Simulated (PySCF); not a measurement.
Isomers of C3H7ClO3Si, mass 153.985 u with the commonest isotopes. Method: B3LYP/def2-SVPD in PySCF (dipole) on a GFN2-xTB geometry, gas phase. One conformer each, none proved a minimum here; rigid rotors.

Question: Order these by out-of-plane moment Σ m c² = (Ia + Ib − Ic)/2, smallest first.
A. `[CH3:1][O:2][CH2:3][C:4](=[O:5])[O:6][SiH2:7][Cl:8]` with C1–O2–C3–C4 -70°, O2–C3–C4–O5 4°, C3–C4–O6–Si7 178°, C4–O6–Si7–Cl8 177°
B. `[Cl:1][Si@H:2]1[O:3][CH2:4][CH2:5][O:6][CH2:7][O:8]1` with Cl1–Si2–O3–C4 165°, Si2–O3–C4–C5 -45°, O3–C4–C5–O6 66°, C4–C5–O6–C7 -105°
C. `[CH3:1][O:2][C@@H:3]1[CH2:4][O:5][Si@H:6]([Cl:7])[O:8]1` with C1–O2–C3–C4 -178°, O2–C3–C4–O5 -103°, C3–C4–O5–Si6 -15°, C4–O5–Si6–Cl7 126°, O5–Si6–O8–C3 5°
D. `[OH:1][Si@H:2]1[O:3][CH2:4][C@H:5]([Cl:6])[CH2:7][O:8]1` with H–O1–Si2–O3 -58°, O1–Si2–O3–C4 154°, Si2–O3–C4–C5 -49°, O3–C4–C5–Cl6 -178°, C4–C5–C7–O8 -61°
E. `[CH3:1][O:2][Si:3]([Cl:4])([CH:5]=[O:6])[O:7][CH3:8]` with C1–O2–Si3–Cl4 -62°, O2–Si3–C5–O6 -41°, O2–Si3–O7–C8 64°

Answer: A (20.05 u·Å²), D (22.96 u·Å²), B (24.51 u·Å²), C (50.99 u·Å²), E (163.12 u·Å²).

Question: Order these by rotational constant C, largest first.
A. `[CH3:1][O:2][Si:3]([Cl:4])([CH:5]=[O:6])[O:7][CH3:8]` with C1–O2–Si3–Cl4 -62°, O2–Si3–C5–O6 -41°, O2–Si3–O7–C8 64°
B. `[CH3:1][O:2][C@@H:3]1[CH2:4][O:5][Si@H:6]([Cl:7])[O:8]1` with C1–O2–C3–C4 -178°, O2–C3–C4–O5 -103°, C3–C4–O5–Si6 -15°, C4–O5–Si6–Cl7 126°, O5–Si6–O8–C3 5°
C. `[OH:1][Si@H:2]1[O:3][CH2:4][C@H:5]([Cl:6])[CH2:7][O:8]1` with H–O1–Si2–O3 -58°, O1–Si2–O3–C4 154°, Si2–O3–C4–C5 -49°, O3–C4–C5–Cl6 -178°, C4–C5–C7–O8 -61°
D. `[CH3:1][O:2][CH2:3][C:4](=[O:5])[O:6][SiH2:7][Cl:8]` with C1–O2–C3–C4 -70°, O2–C3–C4–O5 4°, C3–C4–O6–Si7 178°, C4–O6–Si7–Cl8 177°

Answer: A (1069 MHz), B (866.9 MHz), C (719.5 MHz), D (512.9 MHz).

Question: Order these by dipole moment, smallest first.
A. `[OH:1][Si@H:2]1[O:3][CH2:4][C@H:5]([Cl:6])[CH2:7][O:8]1` with H–O1–Si2–O3 -58°, O1–Si2–O3–C4 154°, Si2–O3–C4–C5 -49°, O3–C4–C5–Cl6 -178°, C4–C5–C7–O8 -61°
B. `[Cl:1][Si@H:2]1[O:3][CH2:4][CH2:5][O:6][CH2:7][O:8]1` with Cl1–Si2–O3–C4 165°, Si2–O3–C4–C5 -45°, O3–C4–C5–O6 66°, C4–C5–O6–C7 -105°
C. `[CH3:1][O:2][C@@H:3]1[CH2:4][O:5][Si@H:6]([Cl:7])[O:8]1` with C1–O2–C3–C4 -178°, O2–C3–C4–O5 -103°, C3–C4–O5–Si6 -15°, C4–O5–Si6–Cl7 126°, O5–Si6–O8–C3 5°
D. `[CH3:1][O:2][Si:3]([Cl:4])([CH:5]=[O:6])[O:7][CH3:8]` with C1–O2–Si3–Cl4 -62°, O2–Si3–C5–O6 -41°, O2–Si3–O7–C8 64°
E. `[CH3:1][O:2][CH2:3][C:4](=[O:5])[O:6][SiH2:7][Cl:8]` with C1–O2–C3–C4 -70°, O2–C3–C4–O5 4°, C3–C4–O6–Si7 178°, C4–O6–Si7–Cl8 177°

Answer: A (0.90 D), E (1.30 D), C (1.96 D), D (2.38 D), B (2.86 D).

```json
{"SMILES": "CO[Si](Cl)(C=O)OC", "point group": "C1", "Ia (u·Å²)": "334.84", "Ib (u·Å²)": "464.21", "Ic (u·Å²)": "472.81", "κ": "-0.91", "μa (D)": "2.05", "μb (D)": "0.15", "μc (D)": "1.20"}
{"SMILES": "COCC(=O)O[SiH2]Cl", "point group": "C1", "Ia (u·Å²)": "106.94", "Ib (u·Å²)": "918.51", "Ic (u·Å²)": "985.34", "κ": "-0.98", "μa (D)": "0.42", "μb (D)": "0.68", "μc (D)": "1.03"}
{"SMILES": "CO[C@@H]1CO[Si@H](Cl)O1", "point group": "C1", "Ia (u·Å²)": "215.73", "Ib (u·Å²)": "469.25", "Ic (u·Å²)": "583.00", "κ": "-0.72", "μa (D)": "1.57", "μb (D)": "0.30", "μc (D)": "1.13"}
{"SMILES": "Cl[Si@H]1OCCOCO1", "point group": "C1", "Ia (u·Å²)": "179.44", "Ib (u·Å²)": "457.02", "Ic (u·Å²)": "587.43", "κ": "-0.75", "μa (D)": "2.83", "μb (D)": "0.33", "μc (D)": "0.28"}
{"SMILES": "O[Si@H]1OC[C@H](Cl)CO1", "point group": "Cs", "Ia (u·Å²)": "128.58", "Ib (u·Å²)": "619.79", "Ic (u·Å²)": "702.44", "κ": "-0.94", "μa (D)": "0.46", "μb (D)": "0.01", "μc (D)": "0.77"}
```

Timing: 5 timed runs behind this (TDDFT B3LYP/def2-SVPD; inputs of 15 atoms) needed 89 s to 1.8 min of wall time each (median 94 s), on one thread of Arm Neoverse N1. The hosts were shared with other jobs.
